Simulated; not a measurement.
Start from `C[C](=N)[AlH2]` and change one atom or group to get `CC(=N)C[SiH3]`.

PBE0-D4/def2-TZVP geometries, multiplicity 1. Each molecule was computed in one conformer, which needn't be the lowest.

```
                             property  `C[C](=N)[AlH2]`
HOMO–LUMO gap (B3LYP/def2-TZVPP) / eV              4.25
   HOMO energy (PBE0/def2-TZVPP) / eV             -6.71
  LUMO energy (B3LYP/def2-TZVPP) / eV             -2.27
LUMO energy (ωB97M-V/def2-TZVPP) / eV             -0.35
  HOMO–LUMO gap (PBE/def2-TZVPP) / eV              2.52
  HOMO energy (B3LYP/def2-TZVPP) / eV             -6.52
```

Question: What does the change do to each property? (Estimate.)

Answer: The calculation gave: 
| property | `CC(=N)C[SiH3]` | shift |
| --- | --- | --- |
| HOMO–LUMO gap (B3LYP/def2-TZVPP) / eV | 6.95 | 2.70 |
| HOMO energy (PBE0/def2-TZVPP) / eV | -7.45 | -0.74 |
| LUMO energy (B3LYP/def2-TZVPP) / eV | -0.26 | 2.01 |
| LUMO energy (ωB97M-V/def2-TZVPP) / eV | 2.01 | 2.36 |
| HOMO–LUMO gap (PBE/def2-TZVPP) / eV | 4.83 | 2.31 |
| HOMO energy (B3LYP/def2-TZVPP) / eV | -7.21 | -0.69 |

With PBE0 the HOMO falls by 0.74 eV and the LUMO rises by 2.04 eV, so the gap widens by about 2.78 eV. PBE moves the HOMO by -0.53 eV and ωB97M-V by -0.87 eV.

B3LYP here is the variant with VWN-RPA as its local correlation; programs differ in this.

Positive LUMOs are unbound, so they and the gaps depend on the basis.

Wall-clock times of runs on species here (10 to 14 atoms): PBE0-D4/def2-TZVPP single point (2 runs), 3.5 to 5.5 s each on 2 to 4 threads; B97M-V/def2-TZVPP single point, 12 s on 2 threads; PBE0-D4/def2-TZVP relaxation (2 runs), 47 to 59 s each on 2 to 4 threads; PBE0-D4/def2-TZVP vibrational analysis, 2.7 min on 2 threads. The processor was Arm Neoverse V1. The hosts were shared, so the times are rough. The program was a development build.
